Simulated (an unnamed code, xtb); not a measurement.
Species: InCl (charge 0, triplet). SMILES: [Cl][In]

Atoms: In1, Cl2. Bonds: In1-Cl2.

Optimised bond lengths (Å) and angles (degrees) at several levels: GFN1-xTB with xtb; GFN2-xTB with xtb; PBE/def2-TZVP with the unnamed code.

```
coordinate  GFN1-xTB  GFN2-xTB  PBE/def2-TZVP
----------  --------  --------  -------------
In1-Cl2        2.476     2.470          2.392
```
